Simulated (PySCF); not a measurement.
Screening by computed properties: pick the candidate that meets the target.

All species are isolated and taken at one optimised geometry, non-relativistic unless stated; the electronic structure was computed with PySCF and density fitting.

Dipoles, sizes and rotational constants follow the conformer. The torsions of the flexible species, by atom-mapped SMILES:
- `[CH3:1][CH2:2][OH:3]`: H–O3–C2–C1 -56°
- `[CH3:1][N:2]([CH3:3])[SiH:4]([PH2:5])[PH2:6]`: C1–N2–Si4–P5 -156°, H–P5–Si4–N2 -59°, H–P5–Si4–N2 34°, H–P6–Si4–N2 -166°, H–P6–Si4–N2 101°
- `[CH3:1][S:2][SiH2:3][O:4][SiH2:5][SiH2:6][Cl:7]`: C1–S2–Si3–O4 179°, S2–Si3–O4–Si5 10°, Si3–O4–Si5–Si6 -20°, O4–Si5–Si6–Cl7 -179°

The conformers of `N#C[C@@H]1C=C[SiH2]OC1`, `NC[C@@H]1[SiH2]O[SiH2]C1=O` and `N#CC1=CC[SiH2]OC1` aren't listed.

Question: Wanted: lowest singlet excitation below 5 eV (TDDFT B3LYP/def2-SVPD) and lowest triplet excitation (Tamm–Dancoff) below 4 eV (TDA B3LYP/def2-SVPD), at GFN2-xTB geometries. Which candidate meets both?
A. `NC[C@@H]1[SiH2]O[SiH2]C1=O` (C3H9NO2Si2)
B. `CS[SiH2]O[SiH2][SiH2]Cl` (CH9ClOSSi3)
C. `N#C[C@@H]1C=C[SiH2]OC1` (C5H7NOSi)
D. `P[SiH](P)N(C)C` (C2H11NP2Si)
E. `N#CC1=CC[SiH2]OC1` (C5H7NOSi)
F. `OCC` (C2H6O)

Answer: A. Computed values:
```csv
species,lowest singlet excitation,lowest triplet excitation (Tamm–Dancoff)
NC[C@@H]1[SiH2]O[SiH2]C1=O (C3H9NO2Si2),3.28 eV,2.69 eV
CS[SiH2]O[SiH2][SiH2]Cl (CH9ClOSSi3),4.56 eV,4.40 eV
P[SiH](P)N(C)C (C2H11NP2Si),5.19 eV,5.07 eV
N#CC1=CC[SiH2]OC1 (C5H7NOSi),5.51 eV,3.56 eV
N#C[C@@H]1C=C[SiH2]OC1 (C5H7NOSi),5.93 eV,4.29 eV
OCC (C2H6O),6.74 eV,6.47 eV
```

Question: Wanted: HOMO–LUMO gap between 5.9 eV and 7.4 eV (B3LYP/def2-SVPD) and static isotropic polarisability above 88 au (B3LYP/def2-SVPD), at GFN2-xTB geometries. Which candidate meets both?
A. `NC[C@@H]1[SiH2]O[SiH2]C1=O` (C3H9NO2Si2)
B. `CS[SiH2]O[SiH2][SiH2]Cl` (CH9ClOSSi3)
C. `OCC` (C2H6O)
D. `N#CC1=CC[SiH2]OC1` (C5H7NOSi)
E. `N#C[C@@H]1C=C[SiH2]OC1` (C5H7NOSi)
F. `P[SiH](P)N(C)C` (C2H11NP2Si)

Answer: F. Computed values:
| species | HOMO–LUMO gap | static isotropic polarisability |
| --- | --- | --- |
| NC[C@@H]1[SiH2]O[SiH2]C1=O (C3H9NO2Si2) | 4.79 eV | 96.6 au |
| CS[SiH2]O[SiH2][SiH2]Cl (CH9ClOSSi3) | 5.44 eV | 129.6 au |
| N#CC1=CC[SiH2]OC1 (C5H7NOSi) | 5.79 eV | 89.9 au |
| P[SiH](P)N(C)C (C2H11NP2Si) | 6.05 eV | 115.9 au |
| N#C[C@@H]1C=C[SiH2]OC1 (C5H7NOSi) | 6.84 eV | 86.4 au |
| OCC (C2H6O) | 7.93 eV | 33.0 au |

Run times: 6 timed runs behind this (TDDFT B3LYP/def2-SVPD; inputs of 9 to 17 atoms) took 6.2 to 99 s of wall time each (median 79 s), on one thread of various Arm Neoverse and Intel Xeon processors (where recorded). Some hosts were shared with other jobs.
